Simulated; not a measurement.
The numbers below are computed, except where a source is named.
All-electron atom: the tin ion Sn+ in [Kr] 4d9 5s2 5p1 6p1 (not the ground configuration).

Code: a radial shooting solver on a logarithmic mesh with Libxc functionals. Model: Dirac Kohn-Sham, PBE, spin-unpolarised, spherical densities, point nucleus; open shells fill j = l - 1/2 first.

Energy parts (eV):
total: -168097.963
kinetic: 177016.735
electron-nucleus: -407119.496
Hartree: 66479.284
exchange-correlation: -4474.486

Orbitals (lengths in bohr, moments of r in powers of bohr; r(90%) holds 90 % of the orbital's charge):
orbital,occ.,eigenvalue (eV),r(90%),<r^2>,<r>,small-component weight
1s1/2,2,-29016.12,0.0522,0.001143,0.02905,3.37e-02
2s1/2,2,-4397.210,0.194,0.01851,0.1251,7.14e-03
2p1/2,2,-4108.606,0.173,0.01376,0.1058,7.16e-03
2p3/2,4,-3877.976,0.181,0.01507,0.1112,6.83e-03
3s1/2,2,-865.4853,0.499,0.1316,0.3390,2.06e-03
3p1/2,2,-748.3018,0.497,0.1265,0.3298,2.01e-03
3p3/2,4,-706.1724,0.512,0.1350,0.3410,1.92e-03
3d3/2,4,-499.1926,0.493,0.1160,0.3124,1.80e-03
3d5/2,6,-490.4947,0.498,0.1185,0.3160,1.78e-03
4s1/2,2,-153.8069,1.18,0.7510,0.8149,5.61e-04
4p1/2,2,-114.6538,1.26,0.8433,0.8595,5.02e-04
4p3/2,4,-106.9631,1.30,0.9003,0.8882,4.76e-04
4d3/2,4,-45.2612,1.63,1.314,1.056,3.39e-04
4d5/2,5,-44.1578,1.65,1.345,1.069,3.32e-04
5s1/2,2,-23.9959,3.11,5.185,2.146,9.44e-05
5p1/2,1,-15.6821,3.71,7.234,2.524,6.82e-05
5p3/2,0,-14.8904,3.84,7.739,2.611,6.41e-05
6s1/2,0,-6.4859,7.71,32.92,5.441,1.74e-05
5d3/2,0,-5.6057,6.80,22.89,4.447,2.31e-05
5d5/2,0,-5.5554,6.86,23.32,4.490,2.27e-05
6p1/2,1,-4.7827,9.06,45.91,6.432,1.30e-05
6p3/2,0,-4.6577,9.23,47.72,6.558,1.27e-05

The highest occupied level is 6p1/2 at -4.783 eV. The configuration is held as typed, so some empty levels lie below it. The density falls to 0.001 e/bohr^3 at r = 4.15 bohr. Summed over all electrons, <r^2> = 84.65 bohr^2, which gives a Langevin (diamagnetic) susceptibility term of -67 x 10^-6 cm^3/mol.

Run time: the run behind this needed 0.15 s of wall time on one thread (processor not recorded).
